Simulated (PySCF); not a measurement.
The PySCF input:
```python
from pyscf import gto, scf, dft

mol = gto.M(
    atom='''
C    -1.73694080   -0.74692457   -1.72829278
Si   -1.33539567   -0.22157629    0.04899257
C    -2.00789628    1.47261953    0.57185621
C    -1.46557744   -1.59052092    1.35473849
Si    1.32591254    0.21993936   -0.06371715
C     1.72461407    0.75245252    1.71204185
C     1.45862465    1.58337799   -1.37497967
C     1.99915905   -1.47635468   -0.57876097
H    -1.20605232   -1.64857425   -2.02011783
H    -1.50045032    0.02994374   -2.44977977
H    -2.79996268   -0.95723512   -1.82154815
H    -3.09134913    1.43105111    0.65763559
H    -1.62274273    1.78737040    1.53755677
H    -1.77418179    2.24855082   -0.15156824
H    -2.50730110   -1.86836191    1.49809590
H    -0.93234578   -2.49028070    1.06129439
H    -1.08341044   -1.27411555    2.32109835
H     2.78866784    0.95634355    1.80812366
H     1.19847245    1.65918825    1.99666659
H     1.48032046   -0.01868995    2.43704488
H     1.07929121    1.26259976   -2.34099485
H     0.92399758    2.48405326   -1.08701427
H     2.50057626    1.86134945   -1.51672101
H     1.61318170   -1.79635666   -1.54240907
H     1.76686763   -2.24876455    0.14886246
H     3.08248092   -1.43437143   -0.66603498
''',
    basis='def2-sv(p)',
    charge=1,
    spin=1,
    verbose=4,
)

mf = dft.UKS(mol)
mf.xc = 'mn12l'
mf = mf.density_fit(auxbasis='def2-universal-jkfit')
mf.kernel()
```

What is the computed Mulliken (on the basis functions themselves) charges in atom order (DF-MN12L/def2-SV(P) run with PySCF)?

C1 -0.75, Si2 0.67, C3 -0.75, C4 -0.75, Si5 0.67, C6 -0.75, C7 -0.75, C8 -0.75, H9 0.22, H10 0.22, H11 0.25, H12 0.25, H13 0.22, H14 0.22, H15 0.25, H16 0.22, H17 0.22, H18 0.25, H19 0.22, H20 0.22, H21 0.22, H22 0.22, H23 0.25, H24 0.22, H25 0.22, H26 0.25

Estimate the HOMO energy that DF-MN12L/def2-SV(P) returns for this input.

-10.42 eV

Estimate the number of basis functions that DF-MN12L/def2-SV(P) returns for this input.

156

What <S^2> does DF-MN12L/def2-SV(P) give?

0.760

Give the nuclear repulsion energy at the level DF-MN12L/def2-SV(P).

558.5389 Eh

These values belong to the state on which the SCF converged, which isn't shown to be the lowest.

Roughly what does it cost on one core?

about 50 core-seconds (a rough figure).
